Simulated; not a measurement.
Reactions of CH4F2O2Si (`OC(F)O[SiH2]F`).

Isolated molecules relaxed with PBE0-D4/def2-TZVP; ΔE leaves out vibrations. CBS: MP2 limit from def2 TZ/QZ plus the TZ coupled-cluster correction, frozen cores. def2 core potentials past Kr. For Ge, Te outer-core shells are correlated without core-valence functions, which leaves a few kJ/mol of doubt a bond. Scalar relativity is left out up to krypton. One conformer a species, not always the lowest.

**Question.** Order these by ΔE at CCSD(T)/CBS, lowest first. (Best estimate.)
A. `OC(F)O[SiH2]F` + H₂Te → `OC(F)[TeH]` + `O[SiH2]F`
B. `OC(F)O[SiH2]F` + `[BH2][GeH2][OH]` → `[BH2][GeH2][O][SiH2]F` + `OC(O)F`
C. `OC(F)O[SiH2]F` + `BCS` → `BCS[SiH2]F` + `OC(O)F`

**Answer.** B (-18.4 kJ/mol), A (+12.9 kJ/mol), C (+41.1 kJ/mol).

Largest T1 diagnostic: 0.012, for `[BH2][GeH2][O][SiH2]F`.

Wall-clock times of runs on species here: PBE0-D4/def2-TZVP vibrational analysis (7 runs), 1.5 s to 2 min each. They ran on 2 to 4 threads of AMD EPYC 9R14 or Arm Neoverse V1 (where recorded). Some shared hosts; development build.
